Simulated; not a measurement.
Results of a calculation; reference values are marked as such.
All-electron atom: neutral thulium in [Kr] 4d10 4f13 5s2 5p5 6s2 6p1 (not the ground configuration). Code: a radial shooting solver on a logarithmic mesh with Libxc functionals. Model: scalar-relativistic Kohn-Sham, RPBE, spin-polarised, spherical densities, finite nucleus; open shells are filled with parallel spins first (spin-orbit coupling, left out, can overturn this in heavy ions); Fermi nuclear charge, rms radius 5.2256 fm.

Normalised radial functions P(r) = r R(r), r in bohr:

```
   r/bohr * 5p up, o 4f down, + 6s down (the largest magnitude, 1.11, reaches the edge; | marks zero, & curves that meet)
 0.001371                             &
 0.002216                             &+
 0.003552                             &+
  0.00574                             o&
 0.009203                             o&
  0.01487                             o+*
  0.02404                             &   *
  0.03853                            +o    *
  0.06227                           + |o  *
  0.09984                           * +  o
   0.1613                     *       |  +    o
   0.2587                            +|*                o
    0.418                         +   |           *              o
   0.6702                          *  |  +                      o
    1.083       *                     |     +         o
    1.736           *            +    |       o
    2.806               +        *    | o
    4.499                  +          &
     7.27                          +  &
    11.66                             &
```

5p up: eigenvalue -33.190 eV, 3 radial nodes at r = 0.0862, 0.252, 0.635 bohr, <r> = 1.44 bohr, 90 % of the charge inside 2.11 bohr. 4f down: eigenvalue -8.696 eV, 0 radial nodes, <r> = 0.787 bohr, 90 % of the charge inside 1.37 bohr. 6s down: eigenvalue -5.374 eV, 5 radial nodes at r = 0.0241, 0.0956, 0.248, 0.576, 1.47 bohr, <r> = 3.57 bohr, 90 % of the charge inside 5.27 bohr.

Timing: the run behind this took 0.37 s (wall time) on one thread (processor not recorded).
